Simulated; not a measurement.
Geometry optimisation of Co3(CO)9(mu3-CBr) (Co3C10BrO9).

```yaml
crystal:
  periodic: [false, false, false]
  atoms:
    - {symbol: C, position_ang: [-0.678490, -1.039790, -0.412260]}
    - {symbol: Br, position_ang: [-1.661700, -2.548340, -1.012390]}
    - {symbol: Co, position_ang: [1.203040, -0.703020, -0.122630]}
    - {symbol: C, position_ang: [2.388810, 0.552170, 0.423780]}
    - {symbol: O, position_ang: [3.170840, 1.307510, 0.765820]}
    - {symbol: C, position_ang: [1.864790, -1.297940, -1.680110]}
    - {symbol: O, position_ang: [2.295820, -1.719980, -2.646160]}
    - {symbol: C, position_ang: [1.623330, -2.158550, 0.839330]}
    - {symbol: O, position_ang: [1.906470, -3.103400, 1.408600]}
    - {symbol: Co, position_ang: [-0.690210, -0.001160, 1.217180]}
    - {symbol: C, position_ang: [-0.570870, -1.303810, 2.444120]}
    - {symbol: O, position_ang: [-0.543020, -2.122900, 3.235210]}
    - {symbol: C, position_ang: [-2.462580, 0.244380, 1.364030]}
    - {symbol: O, position_ang: [-3.590900, 0.346560, 1.479830]}
    - {symbol: C, position_ang: [0.059470, 1.432310, 2.031420]}
    - {symbol: O, position_ang: [0.503560, 2.328530, 2.578020]}
    - {symbol: Co, position_ang: [-0.472650, 0.766730, -1.070360]}
    - {symbol: C, position_ang: [-2.186850, 1.244750, -1.290800]}
    - {symbol: O, position_ang: [-3.268480, 1.547650, -1.480730]}
    - {symbol: C, position_ang: [-0.149040, 0.390360, -2.795360]}
    - {symbol: O, position_ang: [0.003030, 0.151720, -3.898360]}
    - {symbol: C, position_ang: [0.373130, 2.338930, -0.764910]}
    - {symbol: O, position_ang: [0.882510, 3.347280, -0.613260]}
basis:
  gaussian: {orbitals: def2-SVP}
hamiltonian: {xc: pbe, dispersion: d4}
scf: {lower_state_search: "off"}
output: {orbitals: {seedname: orbitals}}
relax: {f_tol: 0.03, max_steps: 70}
```

```sh
$ dft run in.yaml --threads 2 --pin off --events-out ev --progress --plain --max-ram 22528MiB --backend cuda --devices 0, --max-vram 18GiB
```

It prints (some lines left out):

```
Functional definition: PBE
mean field -211625.17983247 eV, -7777.0819141445 hartree, gradient 1.8e-6 eV, S^2 0.000000; 0 other end points of the search recorded, 0 dependent functions left out
relax step   1: F+E_penalty+E_count = -211626.61720394 eV  Δ(F+E_penalty+E_count) = +0.000e0 eV  max|allowed force component| = 2.343e0 eV/Å  Δτ_max = 0.0000 Å  (45 SCF iters, accepted)
mean field -211625.44656300 eV, -7777.0917163104 hartree, gradient 1.3e-6 eV, S^2 0.000000; 0 other end points of the search recorded, 0 dependent functions left out
relax step   2: F+E_penalty+E_count = -211626.86441208 eV  Δ(F+E_penalty+E_count) = -2.472e-1 eV  max|allowed force component| = 5.269e-1 eV/Å  Δτ_max = 0.0903 Å  (29 SCF iters, accepted)
mean field -211625.46504442 eV, -7777.0923954903 hartree, gradient 2.6e-6 eV, S^2 0.000000; 0 other end points of the search recorded, 0 dependent functions left out
relax step   3: F+E_penalty+E_count = -211626.89491180 eV  Δ(F+E_penalty+E_count) = -3.050e-2 eV  max|allowed force component| = 2.137e-1 eV/Å  Δτ_max = 0.0491 Å  (28 SCF iters, accepted)
mean field -211625.48779815 eV, -7777.0932316742 hartree, gradient 1.8e-6 eV, S^2 0.000000; 0 other end points of the search recorded, 0 dependent functions left out
relax step   4: F+E_penalty+E_count = -211626.91732797 eV  Δ(F+E_penalty+E_count) = -2.242e-2 eV  max|allowed force component| = 4.791e-1 eV/Å  Δτ_max = 0.2000 Å  (32 SCF iters, accepted)
mean field -211625.51341825 eV, -7777.0941731958 hartree, gradient 2.3e-6 eV, S^2 0.000000; 0 other end points of the search recorded, 0 dependent functions left out
relax step   5: F+E_penalty+E_count = -211626.94312201 eV  Δ(F+E_penalty+E_count) = -2.579e-2 eV  max|allowed force component| = 5.436e-1 eV/Å  Δτ_max = 0.1951 Å  (33 SCF iters, accepted)
mean field -211625.53405460 eV, -7777.0949315676 hartree, gradient 2.1e-6 eV, S^2 0.000000; 0 other end points of the search recorded, 0 dependent functions left out
relax step   6: F+E_penalty+E_count = -211626.96603426 eV  Δ(F+E_penalty+E_count) = -2.291e-2 eV  max|allowed force component| = 8.194e-1 eV/Å  Δτ_max = 0.1949 Å  (33 SCF iters, accepted)
mean field -211625.55553367 eV, -7777.0957209086 hartree, gradient 2.0e-6 eV, S^2 0.000000; 0 other end points of the search recorded, 0 dependent functions left out
relax step   7: F+E_penalty+E_count = -211626.99222533 eV  Δ(F+E_penalty+E_count) = -2.619e-2 eV  max|allowed force component| = 5.546e-1 eV/Å  Δτ_max = 0.0640 Å  (27 SCF iters, accepted)
mean field -211625.57146177 eV, -7777.0963062555 hartree, gradient 1.6e-6 eV, S^2 0.000000; 0 other end points of the search recorded, 0 dependent functions left out
relax step   8: F+E_penalty+E_count = -211627.01539826 eV  Δ(F+E_penalty+E_count) = -2.317e-2 eV  max|allowed force component| = 1.548e-1 eV/Å  Δτ_max = 0.1239 Å  (35 SCF iters, accepted)
mean field -211625.57503754 eV, -7777.0964376628 hartree, gradient 1.5e-6 eV, S^2 0.000000; 0 other end points of the search recorded, 0 dependent functions left out
relax step   9: F+E_penalty+E_count = -211627.01833886 eV  Δ(F+E_penalty+E_count) = -2.941e-3 eV  max|allowed force component| = 7.294e-2 eV/Å  Δτ_max = 0.1000 Å  (28 SCF iters, accepted)
mean field -211625.57653816 eV, -7777.0964928095 hartree, gradient 2.3e-6 eV, S^2 0.000000; 0 other end points of the search recorded, 0 dependent functions left out
relax step  10: F+E_penalty+E_count = -211627.02047956 eV  Δ(F+E_penalty+E_count) = -2.141e-3 eV  max|allowed force component| = 4.776e-2 eV/Å  Δτ_max = 0.0360 Å  (28 SCF iters, accepted)
mean field -211625.57672307 eV, -7777.0964996047 hartree, gradient 1.4e-6 eV, S^2 0.000000; 0 other end points of the search recorded, 0 dependent functions left out
relax step  11: F+E_penalty+E_count = -211627.02119169 eV  Δ(F+E_penalty+E_count) = -7.121e-4 eV  max|allowed force component| = 3.566e-2 eV/Å  Δτ_max = 0.0219 Å  (29 SCF iters, accepted)
mean field -211625.57635059 eV, -7777.0964859164 hartree, gradient 1.5e-6 eV, S^2 0.000000; 0 other end points of the search recorded, 0 dependent functions left out
relax step  12: F+E_penalty+E_count = -211627.02150507 eV  Δ(F+E_penalty+E_count) = -3.134e-4 eV  max|allowed force component| = 1.657e-2 eV/Å  Δτ_max = 0.0107 Å  (29 SCF iters, accepted)
Total energy: -211627.02158249 eV, -7777.1495972092 hartree
Atom 0 at    -0.660272    -1.013741    -0.396863 Å, force     0.003896     0.005635     0.002310 eV/Å
Atom 1 at    -1.635442    -2.512293    -0.982843 Å, force    -0.011675    -0.016569    -0.006538 eV/Å
Atom 2 at     1.171857    -0.805568     0.038796 Å, force     0.011316    -0.005701     0.003598 eV/Å
Atom 3 at     2.295819     0.273178     0.968688 Å, force    -0.004906     0.003292    -0.003250 eV/Å
Atom 4 at     2.998217     0.954846     1.583444 Å, force     0.004160    -0.000044     0.002595 eV/Å
Atom 5 at     1.958938    -0.854356    -1.533611 Å, force     0.000868     0.002291     0.001060 eV/Å
Atom 6 at     2.534732    -0.943893    -2.535489 Å, force    -0.000461    -0.001690    -0.000097 eV/Å
Atom 7 at     1.513121    -2.469638     0.581008 Å, force     0.000048    -0.000756    -0.003070 eV/Å
Atom 8 at     1.759924    -3.560471     0.871743 Å, force     0.001071    -0.000845     0.001558 eV/Å
Atom 9 at    -0.847339     0.078210     1.140095 Å, force    -0.006048     0.004355     0.010025 eV/Å
Atom 10 at    -0.264253    -0.960557     2.434463 Å, force     0.001808     0.001583     0.000082 eV/Å
Atom 11 at     0.048302    -1.622872     3.332775 Å, force    -0.001727    -0.000607    -0.000498 eV/Å
Atom 12 at    -2.602546    -0.106473     1.394375 Å, force     0.000727    -0.002931     0.001411 eV/Å
Atom 13 at    -3.726382    -0.272335     1.606110 Å, force    -0.002087     0.001025     0.000032 eV/Å
Atom 14 at    -0.411348     1.720802     1.775480 Å, force     0.004202    -0.002530    -0.005507 eV/Å
Atom 15 at    -0.146861     2.778365     2.159607 Å, force    -0.001796     0.003386     0.003742 eV/Å
Atom 16 at    -0.358740     0.675385    -1.200063 Å, force     0.000727     0.008367    -0.009545 eV/Å
Atom 17 at    -1.917177     1.474354    -1.035009 Å, force     0.001040     0.001047     0.001610 eV/Å
Atom 18 at    -2.937807     2.023024    -1.010757 Å, force    -0.000527    -0.000615    -0.001619 eV/Å
Atom 19 at    -0.467629     0.187347    -2.911679 Å, force    -0.004154     0.000193     0.001274 eV/Å
Atom 20 at    -0.601802    -0.106574    -4.021167 Å, force     0.001586    -0.000168    -0.002066 eV/Å
Atom 21 at     0.776404     2.089561    -1.144608 Å, force     0.000510    -0.003524     0.006756 eV/Å
Atom 22 at     1.520294     2.973689    -1.114485 Å, force     0.001420     0.004806    -0.003863 eV/Å
Dipole moment:    -0.020296    -0.031021    -0.011881 e Å
Checks for a lower state left out: stability, starts, cluster_reference, orbital_swaps, neighbouring_geometries, increment
```

Hardware: 2 threads of AMD EPYC 7R13 on a shared host and a share (18 GiB) of an NVIDIA H100 80GB HBM3. Wall time 33 s.

The relaxation made no stability test and no search for a lower SCF solution.
